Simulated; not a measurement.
The numbers below are computed, except where a source is named.
All-electron atom: Tc2+ in [Kr] 4d5 (the NIST ground configuration). Code: a radial shooting solver on a logarithmic mesh with Libxc functionals. Model: non-relativistic Kohn-Sham, MS2 meta-GGA, spin-polarised, spherical densities, point nucleus; open shells are filled with parallel spins first (spin-orbit coupling, left out, can overturn this in heavy ions); meta-GGA in the generalised Kohn-Sham scheme; relativity is left out, which matters for an element this heavy.

X-ray form factor f0, the Fourier transform of the density (f0(0) = 41):

| sin(theta)/lambda (1/angstrom) | f0 (electrons) |
|---|---|
| 0.05 | 40.442 |
| 0.1 | 38.893 |
| 0.15 | 36.663 |
| 0.2 | 34.109 |
| 0.25 | 31.530 |
| 0.3 | 29.116 |
| 0.4 | 25.095 |
| 0.5 | 22.120 |
| 0.6 | 19.872 |
| 0.8 | 16.365 |
| 1 | 13.337 |
| 1.25 | 10.200 |
| 1.5 | 8.015 |
| 2 | 5.831 |

Timing: the calculation behind this took 0.21 s on one thread (processor not recorded).
